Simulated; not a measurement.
Two isomers of C3H11MoN3O: A = `C[N]=[Mo]([NH2])(=[O])[N](C)C`, B = `C[O][Mo](=[NH])(=[NH])[N](C)C`.

Gas-phase electronic energies from the program, PBE0-D4/def2-TZVP geometries. CCSD(T)/CBS is the MP2 limit (def2-TZVPP, def2-QZVPP) plus CCSD(T) − MP2 in def2-TZVPP, frozen cores. DFT in def2-TZVPP. B3LYP here is the variant with VWN-RPA as its local correlation; programs differ in this. def2 core potentials past Kr. For Mo outer-core shells are correlated without core-valence functions, which leaves a few kJ/mol of doubt a bond. One conformer a species, not always the lowest.

A:

```xyz
19

C    -2.739   -1.471    0.174
N    -1.379   -1.078    0.303
Mo    0.208   -0.888   -0.376
N     1.399   -1.987    0.708
O     0.323   -1.336   -2.007
N     0.636    0.991   -0.198
C     0.005    1.963    0.658
C     1.753    1.527   -0.939
H    -3.397   -0.622    0.394
H    -2.973   -1.839   -0.830
H    -2.972   -2.260    0.898
H     1.166   -2.384    1.603
H     2.289   -2.327    0.376
H     0.702    2.328    1.426
H    -0.856    1.524    1.160
H    -0.331    2.834    0.078
H     1.444    2.393   -1.539
H     2.559    1.852   -0.267
H     2.165    0.781   -1.623
```

B:

Z-matrix (Å, degrees):
```
Mo
N 1 1.736
O 1 1.892 2 108.0
N 1 1.737 2 114.4 3 121.6
N 1 1.934 2 107.8 3 -119.7
C 1 2.964 2 128.5 3 9.1
C 1 2.983 2 86.3 3 -109.0
H 2 1.010 1 154.1 3 -118.7
H 4 1.010 1 154.5 2 -4.8
C 5 1.445 1 124.0 2 -147.9
H 6 1.097 1 101.2 2 -136.7
H 6 1.096 1 89.2 2 114.8
H 6 1.095 1 137.8 2 -2.8
H 7 1.098 1 124.6 2 131.7
H 7 1.089 1 78.0 2 27.6
H 7 1.099 1 122.6 2 -76.8
H 10 1.089 5 110.8 1 -2.1
H 10 1.098 5 110.8 1 -122.5
H 10 1.099 5 110.7 1 118.3
```

Question: Which isomer does CCSD(T)/CBS put lower? Give the gap. (Estimate.)

Answer: the program gave: A, by 94.8 kJ/mol.

Question: Give E(B) − E(A) in kJ/mol with LDA (SPW92), PBE-D4, B3LYP-D4, B3LYP, r2SCAN-D4, PBE0-D4, CCSD/def2-TZVPP. (Estimate.)

Answer: The calculation gave: LDA (SPW92) 103.8, PBE-D4 106.4, B3LYP-D4 98.8, B3LYP 100.5, r2SCAN-D4 105.2, PBE0-D4 103.0, CCSD/def2-TZVPP 94.4. None reverses the order clearly.

Largest T1 diagnostic: 0.020.

In def2-TZVPP, CCSD(T) changes the Hartree–Fock value by +9.8 kJ/mol (the triples alone add +2.5 kJ/mol) and MP2 changes it by +22.0 kJ/mol. Leaving LDA and LC-ωPBE aside and taking each functional with its dispersion term where it has one, the values, not all of them listed here, spread over 13.4 kJ/mol, from BHLYP-D4 to revPBE-D4. LDA lies −3.7 kJ/mol from PBE without D4.

Wall times of runs on species here (19 atoms): BHLYP-D4/def2-TZVPP single point (2 runs), 2.6 to 6.5 s each; revPBE-D4/def2-TZVPP single point (2 runs), 3.1 to 6.5 s each; r2SCAN-D4/def2-TZVPP single point (2 runs), 4.5 to 6 s each; B3LYP-D4/def2-TZVPP single point (2 runs), 3.8 to 8 s each; MP2/def2-QZVPP single point (2 runs), 8 to 10 s each; PBE0-D4/def2-TZVP relaxation (2 runs), 43 to 49 s each. They ran on one NVIDIA H100 GPU, with 4 threads of AMD EPYC 7R13. The hosts and some GPUs were shared with other jobs. The program was a development build.
